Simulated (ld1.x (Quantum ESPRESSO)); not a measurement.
Before and after: TM potential for protactinium

* Element: Pa
* Generator: ld1.x (Quantum ESPRESSO) 7.5
* Type: norm-conserving Troullier–Martins (Kleinman–Bylander form)
* Functional: PBE
* Relativity: scalar-relativistic
* Frozen core: [Rn]
* Valence charge: 5
* Reference configuration: 5f2 6d1 7s1.5 7p0.5
* Partial waves: 7p (bound): rc 3.90 bohr; 6d (bound): rc 4.20 bohr; 5f (bound): rc 1.45 bohr; 7s (bound): rc 2.65 bohr
* Local potential: the s channel
* Core correction: none

Change: all radii scaled by about 0.84 (s 2.24, p 3.30, d 3.54, f 1.22 bohr).

Cutoffs: the cutoffs (Ry, on a coarse ladder) from which the occupation-weighted sum of valence levels, in a spherical-Bessel basis at the reference potential, stays within 10 and 1 mRy of its value at 400 Ry; they do not see the model core or the augmentation charge, which bear on the density cutoff. Errors are all-electron minus pseudo energies relative to the spin-unpolarised reference configuration.

**Question.** What does the change do?

**Answer.** A bound ghost appears in p, s, which as a rule spoils a file; the miss of the reference levels goes from 0.00 to 0.62 eV; the number of tests that count goes from 7 to 6; of the 6 tests that both files solve, the error grows in 6 and shrinks in 0 by more than 15 % and 0.3 meV (median size 8.2 → 41.0 meV). That the errors move this way runs against the usual rule that smaller radii transfer better.

| quantity | base | changed |
| --- | --- | --- |
| cutoffs, loose and tight | 100 Ry, 110 Ry | not determined |
| bound ghosts | none | p, s (extra level of the local part) |
| largest miss of a reference level, eV | 0.00 | 0.62 |
| tests counted (converged, no solver errors) | 7 of 7 | 6 of 7 |
| error for 5f2 6d1 7s2 7p0, meV [ΔE -1.52 eV] | +2.9 | +9.0 |
| error for 5f2 6d1 7s1 7p0, meV [ΔE 5.07 eV] | +7.7 | -26 |
| error for 5f2 6d1 7s0 7p0, meV [ΔE 16.89 eV] | +155 | +227 |
| error for 5f2 6d1.5 7s1.5 7p0, meV [ΔE -0.61 eV] | +8.6 | +56 |
| error for 5f2 6d1 7s0 7p2, meV [ΔE 4.83 eV] | +26 | +119 |
| error for 5f2 6d1 7s1 7p1, meV [ΔE 1.57 eV] | +2.0 | +10 |

Changed file: Tests not counted: 5f1 6d2 7s1 7p0 (solver errors, printed error -3.0 eV). A true bound ghost makes a file unfit for plane-wave use even where its test errors are small: the radial tests pick states by their node count and pass the ghost by. Where a test does run into it, the solver fails or the error is huge.

Timing: of two timed runs behind this, the shorter took 3.2 s of wall time and the longer 4.6 s, on one thread (processor not recorded).
